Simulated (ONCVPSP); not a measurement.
**Hardness and transferability of assorted potentials**

Generated with ld1.x 7.5 (TM, RRKJ, ultrasoft, PAW), atompaw 4.2 or ONCVPSP 4.0.1. The cutoff is in Ry: for ld1.x and atompaw files where the sum of valence levels is converged to 10 mRy in a Bessel basis, for ONCV files where the hardest occupied wave has 1 mHa per electron of residual kinetic energy. The error is the largest all-electron minus pseudo excitation energy over each file’s own test configurations (ionisations up to +4, promotions, holes and added fractions of an electron), all of which were solved. The labels leave out finer settings (local radius, basis sizes, second energies), which also bear on the numbers. Spin-polarised tests are not counted. The rows are a selection from randomly drawn settings: files with unsolved tests, undetermined cutoffs or missed reference levels are left out.

A true bound ghost makes a file unfit for plane-wave use even where its test errors are small: the radial tests pick states by their node count and pass the ghost by.

```tsv
element	potential	cutoff (Ry)	largest error (meV)	bound ghosts
Sc	ONCV, PBE, scalar-relativistic, rc 2.90/2.25/2.20 (spd), local smoothed, core correction yes, reference 3d1 4s2, qcut 2.8/3.6/6.6, projectors 2/1/2	34	-173	none
Br	ONCV, BLYP, scalar-relativistic, rc 1.25/1.55 (sp), local smoothed, core correction yes, reference 4s1 4p6, qcut 4.7/4.6, projectors 3/1	36	+4.0	s
Ru	ONCV, revPBE, scalar-relativistic, rc 1.55/1.40/1.50 (spd), local smoothed, core correction yes, reference 4s2 4p6 4d7 5s1, qcut 9.4/12.2/7.1, projectors 2/2/2	80	-6.9	none
Fr	ONCV, PBE, scalar-relativistic, rc 2.60/3.05/2.85 (spd), local smoothed, core correction yes, reference 6s2 6p6 7s0.5 7p0.5, qcut 5/4.5/3.9, projectors 2/2/2	16	-1.2	none
Th	ONCV, LDA (Perdew-Wang 92), scalar-relativistic, rc 2.60/2.05/4.00/4.25 (spdf), local smoothed, core correction yes, reference 6s2 6p6 6d2 7s2, qcut 4.2/4.5/4/3, projectors 3/2/1/2	28	-18	none
Pa	ONCV, PBEsol, scalar-relativistic, rc 3.20/2.60/4.30/1.95 (spdf), local smoothed, core correction yes, reference 5f2 6p6 6d1 7s1.75, qcut 1.8/6.1/2.9/7.1, projectors 3/3/1/2	48	+140	s
Cm	ONCV, LDA (Perdew-Wang 92), scalar-relativistic, rc 2.50/2.70/2.45/1.55 (spdf), local f, core correction yes, reference 5f7 6s2 6p6 6d1 7s1 7p1, qcut 4.9/4.5/4.1/13.1, projectors 2/2/2/0	114	-19	s, p
```

(1) Fill in the row for Pu: ONCV, Wu-Cohen, fully relativistic, rc 2.75/3.35/3.25/1.75 (spdf), local smoothed, core correction no, reference 5f6 6s2 6p6 7s1.5 7p0.5, qcut 3.5/3.6/3.5/9.9, projectors 2/2/2/3.

Answers

(1) cutoff 77 Ry, largest error +3.6 meV, bound ghosts: none.

Cost: 8 timed runs behind this took 2.2 to 13 s of wall time each (median 4.8 s), on one thread (processor not recorded).
